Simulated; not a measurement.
Reactions of CH6ClNOSi, SMILES `C[Si](N)(O)Cl`.

Isolated molecules relaxed with PBE0-D4/def2-TZVP; ΔE leaves out vibrations. CBS: MP2 limit from def2 TZ/QZ plus the TZ coupled-cluster correction, frozen cores. This one scheme is used for every species. DFT in def2-TZVPP. Elements past krypton have def2 core potentials. For Cd outer-core shells are correlated without core-valence functions, which leaves a few kJ/mol of doubt a bond. Each species was taken in one conformer, which may not be the lowest.

| reaction | B2PLYP (kJ/mol) | CCSD(T)/CBS(def2) (kJ/mol) |
| --- | --- | --- |
| `C[Si](N)(O)Cl` + NH₃ → `N[Si](N)(O)Cl` + CH₄ | -73 | -70 |
| `C[Si](N)(O)Cl` + SiH₄ → `C[Si](N)(O)[SiH3]` + HCl | 134 | 130 |
| `C[Si](N)(O)Cl` + `C#N` → `C[Si](O)(Cl)C#N` + NH₃ | 24 | 26 |
| `C[Si](N)(O)Cl` + `[NH2][Cd][OH]` → `C[O][Cd][NH2]` + `N[SiH](O)Cl` | 113 | 122 |

Largest T1 diagnostic: 0.016, for `C[O][Cd][NH2]`.

Wall times of runs on species here: PBE0-D4/def2-TZVP vibrational analysis (10 runs), 1.5 s to 2.9 min each. They ran on 2 to 4 threads of various AMD EPYC and Arm Neoverse processors (where recorded). Some shared hosts; development build.
